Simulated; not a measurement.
The curium ion Cm92+, 4 electrons, occupied as 1s1.75 2s2 2p0.25 (fractional occupations, a model configuration).

Method: scalar-relativistic Kohn-Sham, LDA (Slater exchange, Perdew-Wang correlation), spin-polarised, spherical densities, finite nucleus; open shells are filled with parallel spins first (spin-orbit coupling, left out, can overturn this in heavy ions); Fermi nuclear charge, rms radius 5.8153 fm; computed with a radial shooting solver on a logarithmic mesh with Libxc functionals.

Energy parts (eV):
total: -334898.51
kinetic: 454884.30
electron-nucleus: -794634.32
Hartree: 7055.84
exchange-correlation: -2204.32

Orbitals (lengths in bohr, moments of r in powers of bohr):
orbital,occ.,eigenvalue (eV),<r>
1s up,1,-142162.4,0.01275
1s down,0.75,-142052.7,0.01276
2s up,1,-35989.67,0.05190
2s down,1,-35959.66,0.05192
2p up,0.25,-31687.04,0.04826
2p down,0,-31657.95,0.04829
3s up,0,-15170.13,0.1233
3s down,0,-15161.24,0.1234
3p up,0,-13904.34,0.1238
3p down,0,-13895.85,0.1239

The highest occupied level is 2p up at -31687 eV. Summed over all electrons, <r^2> = 0.007522 bohr^2, which gives a Langevin (diamagnetic) susceptibility term of -0.00596 x 10^-6 cm^3/mol. Spin moment in Bohr magnetons: 0.5. The density falls to 0.001 e/bohr^3 at r = 0.22 bohr. The electron density at the nucleus is 8.358e+06 e/bohr^3 (large components only). The spin density at the nucleus is 1003574 e/bohr^3 (1s 1002532, 2s 1041).

The run behind this took 0.05 s (wall time) on one thread (processor not recorded).
